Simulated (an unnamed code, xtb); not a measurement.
Species: C2H4N (charge 0, doublet). SMILES: [CH2]N=C

Atoms: C1, N2, C3, H4, H5, H6, H7. Bonds: C1-N2, C1-H4, C1-H5, N2-C3, C3-H6, C3-H7.

Optimised bond lengths (Å) and angles (degrees) at several levels: GFN1-xTB with xtb; GFN2-xTB with xtb; HF/def2-TZVP with the unnamed code; SVWN5/def2-TZVP with the unnamed code; B3LYP-D3(BJ)/def2-TZVP with the unnamed code; wB97X-V/def2-TZVP with the unnamed code; MP2/def2-TZVP with the unnamed code.

| coordinate | GFN1-xTB | GFN2-xTB | HF/def2-TZVP | SVWN5/def2-TZVP | B3LYP-D3(BJ)/def2-TZVP | wB97X-V/def2-TZVP | MP2/def2-TZVP |
|---|---|---|---|---|---|---|---|
| C1-N2 | 1.315 | 1.288 | 1.317 | ___ | 1.316 | 1.317 | 1.306 |
| C1-H4 | 1.080 | 1.076 | 1.073 | ___ | 1.083 | 1.085 | 1.081 |
| C1-H5 | 1.090 | 1.086 | 1.081 | ___ | 1.094 | 1.095 | 1.092 |
| N2-C3 | 1.315 | 1.288 | 1.317 | ___ | 1.316 | 1.317 | 1.306 |
| N2-C1-H4 | 118.7 | 117.9 | 118.8 | ___ | 119.0 | 118.9 | 119.0 |
| N2-C1-H5 | 123.1 | 123.5 | 122.2 | ___ | 122.3 | 122.1 | 122.0 |

Question: What belongs in the gaps?

Answer: 
- C1-N2, SVWN5/def2-TZVP: 1.309
- C1-H4, SVWN5/def2-TZVP: 1.095
- C1-H5, SVWN5/def2-TZVP: 1.108
- N2-C3, SVWN5/def2-TZVP: 1.309
- N2-C1-H4, SVWN5/def2-TZVP: 119.3
- N2-C1-H5, SVWN5/def2-TZVP: 121.7
